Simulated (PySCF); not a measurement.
**Substituent effects on chemical shifts**

Parent skeleton `[CH3:1][O:2][CH:3]([F:4])[SiH2:5][SiH3:6]`; one hydrogen on atom 6 is replaced by X. Hydrogens on one atom are averaged.

All values are calculated (PySCF): GFN2-xTB geometry, NMR shieldings at PBE0/pcSseg-1/GIAO. One computed conformer, no solvent, averaged over atoms made equivalent by symmetry, fast rotation or ring inversion, no relativistic terms.

References, each an isolated molecule treated in the same way: $^{13}$C and $^{29}$Si and $^{1}$H vs TMS; $^{17}$O against H2O; $^{19}$F vs CFCl3.

Task: Give δ (ppm) for X = CHF2, COOH, OH, F, CH2SiH3, CH2F, propynyl, iPr, cPr.

Result: 
```tsv
X	SMILES	C1	O2	C3	F4	Si5	Si6	H(C1)	H(C3)	H(Si5)
CHF2	CO[C@@H](F)[SiH2][SiH2]C(F)F	58.9	94.1	117.5	-171.0	-62.6	-63.8	3.75	5.76	4.17
COOH	CO[C@H](F)[SiH2][SiH2]C(=O)O	59.1	88.8	118.0	-169.7	-66.7	-82.4	3.73	5.70	4.14
OH	CO[C@H](F)[SiH2][SiH2]O	59.6	85.1	118.4	-170.3	-66.1	-24.8	3.61	5.56	4.23
F	CO[C@H](F)[SiH2][SiH2]F	59.8	89.1	119.5	-164.5	-76.3	10.5	3.68	5.71	4.02
CH2SiH3	CO[C@@H](F)[SiH2][SiH2]C[SiH3]	59.4	88.0	119.6	-166.3	-72.3	-76.7	3.76	5.85	3.97
CH2F	CO[C@@H](F)[SiH2][SiH2]CF	59.3	82.0	119.0	-170.0	-71.8	-79.3	3.78	5.82	4.11
propynyl	CC#C[SiH2][SiH2][C@@H](F)OC	59.6	84.4	118.6	-168.6	-62.0	-104.3	3.62	5.59	4.16
iPr	CO[C@@H](F)[SiH2][SiH2]C(C)C	59.0	83.9	119.6	-168.0	-76.2	-63.0	3.72	5.82	3.87
cPr	CO[C@@H](F)[SiH2][SiH2]C1CC1	59.4	88.1	119.2	-171.0	-74.3	-61.4	3.79	5.88	3.88
```

Task: Which position responds most, and to which substituents?

Result: Si6: from -104.3 ppm with propynyl to 10.5 ppm with F.

Unscaled 19F shifts against computed CFCl3 carry errors that often reach 10 to 50 ppm. Experimental scales use liquid or dissolved standards, which lie at an offset from isolated H2O (liquid H2O: subtract about 36 ppm).

Run times: 9 timed runs behind this (PBE0/pcSseg-1 NMR shielding; inputs of 15 to 24 atoms) needed 41 to 96 s of wall time each (median 71 s), on one thread of Arm Neoverse N1. The hosts were shared with other jobs, which can slow a run.
